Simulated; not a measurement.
Hf+, configuration [Xe] 4f14 6s2 6p1 (not the ground configuration).

Method: scalar-relativistic Kohn-Sham, MS2 meta-GGA, spin-polarised, spherical densities, finite nucleus; open shells are filled with parallel spins first (spin-orbit coupling, left out, can overturn this in heavy ions); meta-GGA in the generalised Kohn-Sham scheme; Fermi nuclear charge, rms radius 5.347 fm; computed with a radial shooting solver on a logarithmic mesh with Libxc functionals.

Energy parts (hartree):
part                       energy
total                 -15075.2701
kinetic                16513.7507
electron-nucleus      -37153.2884
Hartree                 5870.3895
exchange-correlation    -306.1220

Orbitals (lengths in bohr, moments of r in powers of bohr; <r^-3> diverges for s and p1/2; r(90%) holds 90 % of the orbital's charge):
orbital  occ.  eigenvalue (hartree)   <1/r>  r(90%)  <r^-3>
1s up       1             -2400.775   83.81  0.0345       -
1s down     1             -2400.775   83.81  0.0345       -
2s up       1             -411.3318   19.58   0.125       -
2s down     1             -411.3318   19.58   0.125       -
2p up       3             -361.0498   17.85   0.117   17770
2p down     3             -361.0496   17.85   0.117   17770
3s up       1             -94.30760   7.248   0.305       -
3s down     1             -94.30740   7.248   0.305       -
3p up       3             -79.22894   6.714   0.312    3921
3p down     3             -79.22869   6.714   0.312    3921
3d up       5             -61.42384   6.347   0.294   509.3
3d down     5             -61.42358   6.347   0.294   509.3
4s up       1             -19.48947   3.062   0.671       -
4s down     1             -19.48919   3.062   0.671       -
4p up       3             -14.53579   2.790   0.723   894.1
4p down     3             -14.53553   2.790   0.723   894.1
4d up       5              -8.13517   2.474   0.803   98.87
4d down     5              -8.13478   2.474   0.803   98.87
4f up       7              -1.11532   1.920    1.14   15.55
4f down     7              -1.11450   1.920    1.14   15.56
5s up       1              -2.96019   1.173    1.62       -
5s down     1              -2.95815   1.173    1.62       -
5p up       3              -1.78998  0.9856    1.93   119.7
5p down     3              -1.78800  0.9857    1.93   119.7
5d up       0              -0.49646  0.6316    3.23   5.993
5d down     0              -0.48872  0.6411    3.14   6.181
6s up       1              -0.51615  0.4136    4.37       -
6s down     1              -0.48975  0.4238    4.30       -
6p up       1              -0.31368  0.3338    5.41   12.93
6p down     0              -0.28089  0.3356    5.47   13.36

The highest occupied level is 6p up at -8.536 eV. The configuration is held as typed, so some empty levels lie below it. The spin density at the nucleus is -5.524 e/bohr^3 (1s -0.082, 2s 0.018, 3s 0.110, 4s 0.175, 5s 0.014, 6s -5.759). The electron density at the nucleus is 1.282e+06 e/bohr^3 (large components only).

Run on one thread of a shared host, so times are rough (Arm Neoverse V2): 0.3 s of CPU time, 0.3 s wall, 15 iterations on 2398 mesh points.
